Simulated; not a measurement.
Rf+, configuration [Rn] 5f14 6d1 7s2 (the NIST ground configuration).

All-electron calculation, Dirac Kohn-Sham, LDA (Slater exchange, Perdew-Wang correlation), spin-unpolarised, spherical densities, finite nucleus; open shells are shared between the two j in proportion to 2j + 1; Fermi nuclear charge, rms radius 5.95 fm (estimated from 0.836 A^(1/3) + 0.57 fm). Program: a radial shooting solver on a logarithmic mesh with Libxc functionals.

Energy parts (eV):
total: -1052922.53
kinetic: 1396152.20
electron-nucleus: -2817296.61
Hartree: 384187.27
exchange-correlation: -15965.39

Orbitals (lengths in bohr, moments of r in powers of bohr):
1s1/2: occ. 2; eigenvalue (eV) -157018.2; <r^2> 0.0001816; <r^4> 9.915e-08
2s1/2: occ. 2; eigenvalue (eV) -30813.29; <r^2> 0.002616; <r^4> 0.00001252
2p1/2: occ. 2; eigenvalue (eV) -29913.00; <r^2> 0.001737; <r^4> 6.801e-06
2p3/2: occ. 4; eigenvalue (eV) -22729.03; <r^2> 0.002888; <r^4> 0.00001647
3s1/2: occ. 2; eigenvalue (eV) -8076.881; <r^2> 0.01707; <r^4> 0.0004461
3p1/2: occ. 2; eigenvalue (eV) -7648.113; <r^2> 0.01507; <r^4> 0.0003668
3p3/2: occ. 4; eigenvalue (eV) -5941.024; <r^2> 0.02106; <r^4> 0.0006952
3d3/2: occ. 4; eigenvalue (eV) -5264.862; <r^2> 0.01555; <r^4> 0.0004256
3d5/2: occ. 6; eigenvalue (eV) -4947.472; <r^2> 0.01710; <r^4> 0.0005053
4s1/2: occ. 2; eigenvalue (eV) -2205.424; <r^2> 0.07737; <r^4> 0.008565
4p1/2: occ. 2; eigenvalue (eV) -2001.824; <r^2> 0.07577; <r^4> 0.008408
4p3/2: occ. 4; eigenvalue (eV) -1530.092; <r^2> 0.1009; <r^4> 0.01473
4d3/2: occ. 4; eigenvalue (eV) -1209.253; <r^2> 0.09721; <r^4> 0.01441
4d5/2: occ. 6; eigenvalue (eV) -1127.610; <r^2> 0.1047; <r^4> 0.01663
4f5/2: occ. 6; eigenvalue (eV) -704.5176; <r^2> 0.09263; <r^4> 0.01471
4f7/2: occ. 8; eigenvalue (eV) -681.3117; <r^2> 0.09599; <r^4> 0.01573
5s1/2: occ. 2; eigenvalue (eV) -528.9057; <r^2> 0.3094; <r^4> 0.1335
5p1/2: occ. 2; eigenvalue (eV) -442.1146; <r^2> 0.3262; <r^4> 0.1508
5p3/2: occ. 4; eigenvalue (eV) -314.9015; <r^2> 0.4350; <r^4> 0.2690
5d3/2: occ. 4; eigenvalue (eV) -187.9933; <r^2> 0.5145; <r^4> 0.3954
5d5/2: occ. 6; eigenvalue (eV) -169.4258; <r^2> 0.5579; <r^4> 0.4664
6s1/2: occ. 2; eigenvalue (eV) -85.2878; <r^2> 1.462; <r^4> 3.073
6p1/2: occ. 2; eigenvalue (eV) -58.1978; <r^2> 1.781; <r^4> 4.719
6p3/2: occ. 4; eigenvalue (eV) -37.5753; <r^2> 2.646; <r^4> 10.63
5f5/2: occ. 6; eigenvalue (eV) -27.3682; <r^2> 1.037; <r^4> 2.147
5f7/2: occ. 8; eigenvalue (eV) -24.3729; <r^2> 1.110; <r^4> 2.516
7s1/2: occ. 2; eigenvalue (eV) -12.7348; <r^2> 10.20; <r^4> 155.0
6d3/2: occ. 0.4; eigenvalue (eV) -10.3973; <r^2> 6.420; <r^4> 74.24
6d5/2: occ. 0.6; eigenvalue (eV) -9.2691; <r^2> 7.402; <r^4> 98.75

The highest occupied level is 6d5/2 at -9.269 eV. The electron density at the nucleus is 1.711e+07 e/bohr^3. Summed over all electrons, <r^2> = 71.40 bohr^2, which gives a Langevin (diamagnetic) susceptibility term of -56.5 x 10^-6 cm^3/mol. For comparison, the ionisation energy in NIST's Atomic Spectra Database is 14.35 eV (theoretical). In exact Kohn-Sham theory the highest level is minus the ionisation energy, but local and semilocal functionals leave it too shallow, through self-interaction and a potential that decays too fast; potentials with the right tail come closer. The density falls to 0.001 e/bohr^3 at r = 4.55 bohr.

Beside tabulated values, note that spin-unpolarised runs miss the spin-polarisation part of the exchange energy of open shells.

Time and hardware: the run behind this took 0.16 s (wall time) on one thread (processor not recorded).
